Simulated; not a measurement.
Results of a calculation; reference values are marked as such.
Valence configurations of Rg I (all share [Rn]). Level of theory: Dirac Kohn-Sham, PBEsol, spin-unpolarised, spherical densities, finite nucleus; open shells fill j = l - 1/2 first; Fermi nuclear charge, rms radius 6.05 fm (estimated from 0.836 A^(1/3) + 0.57 fm) (a radial shooting solver on a logarithmic mesh with Libxc functionals). Energies are relative to 5f14 6d10 7s1; eigenvalues in eV.

valence                E (eV)  e(5f5/2)  e(5f7/2)  e(6d3/2)  e(6d5/2)  e(7p1/2)
5f14 6d10 7s1           0.000   -65.483   -59.656    -8.209    -5.475         -
5f14 6d9 7s1 7p1        3.614   -68.238   -62.408   -10.308    -7.425    -3.316
5f14 6d9 7s2           -2.789   -66.940   -61.111    -9.147    -6.314         -
5f14 6d10 7p1           6.187   -66.772   -60.945    -9.378    -6.594    -3.059
5f14 6d10 7s0.5 7p0.5   3.068   -66.145   -60.318    -8.812    -6.053    -2.719
5f13 6d10 7s2          54.715   -73.343   -67.367   -10.242    -7.149         -
5f13 6d9 7s1 7p2       66.799   -77.568   -71.589   -13.598   -10.306    -4.260
5f13 6d8 7s2 7p2       65.992   -79.361   -73.378   -14.737   -11.337    -4.577
5f13 6d10 7s1 7p1      61.297   -74.666   -68.691   -11.441    -8.300    -3.340
5f12 6d10 7s1 7p2      130.81   -84.151   -78.026   -14.834   -11.287    -4.311

A standard periodic table (an extrapolation for this element) lists [Rn] 5f14 6d10 7s1 as the ground configuration; this level of theory puts 5f14 6d9 7s2 lower, by 2.789 eV. The energies are those of spherical spin-averaged densities, not of single terms.

Run times: 10 timed runs behind this took 0.27 to 0.3 s of wall time each (median 0.29 s), on one thread (processor not recorded).
